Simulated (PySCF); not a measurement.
Isomers of C3H10BNO2Si2, from PBE0-D3(BJ)/def2-SVP geometry optimisation, gas phase (PySCF 2.14.0). One conformer each, no zero-point energy, no frequencies.

Question: Which is lower in electronic energy at this level?
A. `[SiH3:1][N:2]([SiH3:3])[B@H-:4]1[O:5][CH:6]=[CH:7][CH:8]=[O+:9]1` with Si1–N2–B4–O5 -57°, N2–B4–O5–C6 90°, B4–O5–C6–C7 14°, C6–C7–C8–O9 -6°, N2–B4–O9–C8 -90°: A = 1978, B = 870.7, C = 787.6 MHz, dipole 4.43 D
B. `[SiH3:1][N:2]([SiH3:3])[C:4]1=[O+:5][BH2-:6][O:7][CH:8]=[CH:9]1` with C4–O5–B6–O7 39°, O5–B6–O7–C8 -37°, B6–O7–C8–C9 15°, N2–C4–C9–C8 166°: A = 1933, B = 857.4, C = 609.8 MHz, dipole 5.23 D

Answer: A. That is `[SiH3]N([SiH3])[B@H-]1OC=CC=[O+]1`, 9.8 kcal/mol below the other.

```csv
SMILES,mapped SMILES,E (Eh),relative (kcal/mol),relative (kJ/mol),dipole (D)
[SiH3]N([SiH3])[B@H-]1OC=CC=[O+]1,[SiH3:1][N:2]([SiH3:3])[B@H-:4]1[O:5][CH:6]=[CH:7][CH:8]=[O+:9]1,-928.39708,0.0,0.0,4.43
[SiH3]N([SiH3])C1=[O+][BH2-]OC=C1,[SiH3:1][N:2]([SiH3:3])[C:4]1=[O+:5][BH2-:6][O:7][CH:8]=[CH:9]1,-928.38153,9.8,40.8,5.23
```

As drawn, the lower has a B–N bond, which the higher lacks.

Run times: of two timed runs behind this (PBE0-D3(BJ)/def2-SVP geometry optimisation; inputs of 19 atoms), the shorter needed 6.5 min of wall time and the longer 7.4 min, on one thread of Arm Neoverse V1 or Intel Xeon at 2.5 GHz. The hosts were shared with other jobs.
